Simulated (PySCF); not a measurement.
PySCF 2.14.0 with density-fitted response routines calculation with GFN2-xTB structure and σ from GIAO-PBE0/pcSseg-1; relativity neglected, one averaged value for each set of equivalent atoms, no solvent, one computed conformer.

References, each an isolated molecule treated in the same way: ¹H (σ = 31.72 ppm), ¹³C (σ = 186.93 ppm) vs TMS. Shifts are as computed. Against solution values, carbons near 30 ppm lie about +3 ppm off and those near 130 ppm about +5 ppm. Of 1211 compounds with measured shifts, 218 miss one by over three times the rms of a fit or turn the order of signals round; such compounds aren't used in these exercises.

Question: Order these molecules by the shift of their most shielded carbon, lowest δ first.
A. CC(C)(C)[SiH2]C1C=C1
B. c1cpc(C2CC2)cp1
C. Fc1cncnn1

Answer: A (1.7 ppm, three-membered-ring carbon), B (24.1 ppm, three-membered-ring carbon), C (143.3 ppm, aromatic CH next to a ring nitrogen).

Question: Order these molecules by the shift of their most shielded carbon-bound hydrogen, lowest δ first.
A. CC(C)(C)[SiH2]C1C=C1
B. c1cpc(C2CC2)cp1
C. C=C(C=C(C)C)C[SiH3]
D. Fc1cncnn1

Answer: A (0.77 ppm, hydrogen on a three-membered-ring carbon), B (1.15 ppm, hydrogen on a three-membered-ring carbon), C (1.83 ppm, hydrogen on an allylic sp3 CH2 bonded to Si), D (8.61 ppm, hydrogen on an aromatic CH next to a ring nitrogen).

Question: How many ¹³C and ¹H signals does each give (equivalence by symmetry and fast rotation, but not about amide C–N or C=N bonds)? `CC(C)(C)[SiH2]C1C=C1`, `c1cpc(C2CC2)cp1`, `C=C(C=C(C)C)C[SiH3]`, `Fc1cncnn1`

Answer: CC(C)(C)[SiH2]C1C=C1: 4 C, 4 H; c1cpc(C2CC2)cp1: 6 C, 6 H; C=C(C=C(C)C)C[SiH3]: 7 C, 7 H; Fc1cncnn1: 3 C, 2 H.

Run times: 4 timed runs behind this (PBE0/pcSseg-1 NMR shielding; inputs of 9 to 22 atoms) took 11 s to 2.3 min of wall time each, on one thread of various Arm Neoverse and Intel Xeon processors. The hosts were shared with other jobs.
